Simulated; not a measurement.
Results of a calculation; reference values are marked as such.
Species: the einsteinium ion Es28+. Configuration: [Xe] 4f14 5d3 (the NIST ground configuration).

Code: a radial shooting solver on a logarithmic mesh with Libxc functionals. Model: Dirac Kohn-Sham, relativistic LDA (MacDonald-Vosko exchange, VWN5 correlation), spin-unpolarised, spherical densities, finite nucleus; open shells fill j = l - 1/2 first; Fermi nuclear charge, rms radius 5.85 fm (estimated from 0.836 A^(1/3) + 0.57 fm).

Energy parts (hartree):
total: -33547.0103
kinetic: 42728.0387
electron-nucleus: -86154.8373
Hartree: 10291.0757
exchange-correlation: -411.2874

Orbitals (lengths in bohr, moments of r in powers of bohr; r(max) is where P^2 peaks):
| orbital | occ. | eigenvalue (hartree) | <r^2> | r(max) |
|---|---|---|---|---|
| 1s1/2 | 2 | -5079.624 | 0.0002139 | 0.007116 |
| 2s1/2 | 2 | -1000.006 | 0.003107 | 0.04350 |
| 2p1/2 | 2 | -969.2437 | 0.002100 | 0.03033 |
| 2p3/2 | 4 | -768.7947 | 0.003253 | 0.04016 |
| 3s1/2 | 2 | -279.2515 | 0.02011 | 0.1232 |
| 3p1/2 | 2 | -264.9277 | 0.01788 | 0.1133 |
| 3p3/2 | 4 | -217.6970 | 0.02387 | 0.1327 |
| 3d3/2 | 4 | -195.1631 | 0.01770 | 0.1012 |
| 3d5/2 | 6 | -185.9399 | 0.01927 | 0.1063 |
| 4s1/2 | 2 | -94.00739 | 0.09099 | 0.2722 |
| 4p1/2 | 2 | -87.33442 | 0.08960 | 0.2671 |
| 4p3/2 | 4 | -74.38369 | 0.1147 | 0.3035 |
| 4d3/2 | 4 | -63.81614 | 0.1110 | 0.2894 |
| 4d5/2 | 6 | -61.46681 | 0.1184 | 0.2995 |
| 4f5/2 | 6 | -47.51201 | 0.1054 | 0.2487 |
| 4f7/2 | 8 | -46.84902 | 0.1088 | 0.2530 |
| 5s1/2 | 2 | -40.95462 | 0.3426 | 0.5434 |
| 5p1/2 | 2 | -38.07497 | 0.3572 | 0.5516 |
| 5p3/2 | 4 | -34.17568 | 0.4362 | 0.6144 |
| 5d3/2 | 3 | -29.73149 | 0.4761 | 0.6350 |
| 5d5/2 | 0 | -29.04361 | 0.4995 | 0.6521 |

The highest occupied level is 5d3/2 at -809.04 eV. The electron density at the nucleus is 1.098e+07 e/bohr^3.

Cost: the run behind this took 0.16 s of wall time on one thread (processor not recorded).
